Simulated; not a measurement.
Calculated with an electronic-structure code (gas phase, PBE0-D4/def2-TZVP geometries, no zero-point term in ΔE). CCSD(T)/CBS is the MP2 limit (def2-TZVPP, def2-QZVPP) plus CCSD(T) − MP2 in def2-TZVPP, frozen cores. Functionals use def2-TZVPP.

`C=C1CC1(F)[SiH3]` + `C[SiH]1B[SiH2]1` → `C[SiH]1[SiH2]B1[SiH3]` + `C=C1CC1F`  (formal exchange of groups at the Si–C bond)

```tsv
level	ΔE (kcal/mol)
B2PLYP	-5.8
HF/def2-TZVPP	-5.5
```

Task: What does CCSD(T)/CBS give? (An estimate is asked.)

Result: Computed: -6.1 kcal/mol. The listed levels differ from it by 0.3, 0.6 kcal/mol.

Largest T1 diagnostic among the species: 0.013.

In def2-TZVPP, CCSD(T) changes the Hartree–Fock value by −1.1 kcal/mol (the triples alone add −0.2 kcal/mol) and MP2 changes it by −1.5 kcal/mol.

CCSD(T)/CBS has its own doubt, a few kJ/mol and more with outer-core shells, so smaller differences from it don't rank the levels.

Wall-clock times of runs on species here: CCSD(T)/def2-TZVPP single point (4 runs), 2 to 14 min each. They ran on 2 to 4 threads of various Arm Neoverse and Intel Xeon processors. Shared hosts; development build.
